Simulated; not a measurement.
The numbers below are computed, except where a source is named.
Exchange energies: the exact (Fock) value of the Kohn-Sham orbitals and density-functional approximations, in hartree. Species: V11+ [Ne] 3s2; Lu+ [Xe] 4f14 6s2; Hg [Hg]; Sn22+ [Ar] 3d10. Level of theory: non-relativistic Kohn-Sham, PBE, spin-polarised, spherical densities, point nucleus (a radial shooting solver on a logarithmic mesh with Libxc functionals). Every spin shell is full or empty, so the densities are truly spherical. Functionals are evaluated on that one density, not self-consistently.

functional      V11+       Lu+        Hg     Sn22+
exact       -36.5747  -282.260  -345.057  -138.412
LDA          -33.679   -271.51   -332.04   -130.70
B88          -36.571   -283.12   -345.37   -138.16
PBE          -36.370   -281.93   -343.97   -137.46
PBEsol       -35.302   -277.56   -338.95   -134.73
revPBE       -36.524   -282.20   -344.26   -137.78
RPBE         -36.576   -282.31   -344.38   -137.86
PW91         -36.522   -283.06   -345.31   -138.04
AM05         -34.048   -272.13   -332.71   -131.42
B86b         -36.598   -282.96   -345.15   -138.09
EV93         -37.009   -281.59   -343.37   -138.12
revTPSS      -36.366   -280.30   -342.03   -136.93
SCAN         -36.643   -282.97   -345.31   -138.53
MS2          -36.580   -281.01   -342.84   -137.38
TASK         -35.423   -277.17   -338.82   -135.55

Cost: 4 timed runs behind this took 0.12 to 0.34 s of wall time each, on one thread (processor not recorded).
